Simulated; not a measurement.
Program: an electronic-structure code.

input.yaml

```yaml
crystal:
  periodic: [false, false, false]
  atoms:
    - { symbol: Cl, position_ang: [0.892334, -2.935808, 1.026961] }
    - { symbol: C, position_ang: [1.636836, -1.283452, 0.840946] }
    - { symbol: Al, position_ang: [0.257908, -0.058751, 0.139376] }
    - { symbol: "N", position_ang: [-1.216377, -0.009866, -0.808737] }
    - { symbol: Ge, position_ang: [-0.990945, 1.882559, -0.445309] }
    - { symbol: H, position_ang: [2.021414, -0.980217, 1.826046] }
    - { symbol: H, position_ang: [2.499835, -1.383381, 0.164441] }
    - { symbol: H, position_ang: [-1.957245, -0.474845, -1.325394] }
    - { symbol: H, position_ang: [-2.198543, 2.47402, 0.335167] }
    - { symbol: H, position_ang: [-0.862117, 2.718541, -1.750396] }
basis:
  gaussian: { orbitals: def2-SVP }
hamiltonian:
  xc: b3lyp
neb:
  order_check: false
  images: 0
  f_tol: 0.03
  max_iterations: 8
  initial_path: linear
  final_atoms:
    - { symbol: Cl, position_ang: [0.09418303, -2.14525844, 1.11595481] }
    - { symbol: C, position_ang: [1.47799185, -0.99397996, 0.68861232] }
    - { symbol: Al, position_ang: [0.3221945, 0.60209907, 0.44085979] }
    - { symbol: "N", position_ang: [-0.71943872, 0.61508559, -1.1836332] }
    - { symbol: Ge, position_ang: [-1.38588962, 2.29905648, 0.11469172] }
    - { symbol: H, position_ang: [2.17086203, -1.00842562, 1.5404355] }
    - { symbol: H, position_ang: [1.97870551, -1.41270523, -0.19612492] }
    - { symbol: H, position_ang: [-1.42042144, -0.0906398, -1.41611853] }
    - { symbol: H, position_ang: [-2.10457064, 1.11420227, 0.95697684] }
    - { symbol: H, position_ang: [-0.3305165, 0.96936564, -2.05855334] }
```

Run as:

```bash
$ dft run input.yaml --threads 2 --pin off --max-ram 3072MiB --backend cpu --events-out ev --progress --plain --runs-dir out
```

Task: Does this input run?

Result: The program refused the input.

```
Error: invalid value for `neb.images`: must be ≥ 1; got 0
```

The B3LYP/def2-SVP path search behind this (10 atoms in its input) lasted 0.03 s of wall time on 2 threads of Arm Neoverse V1. The host was shared, so the time is rough. The program was a development build.
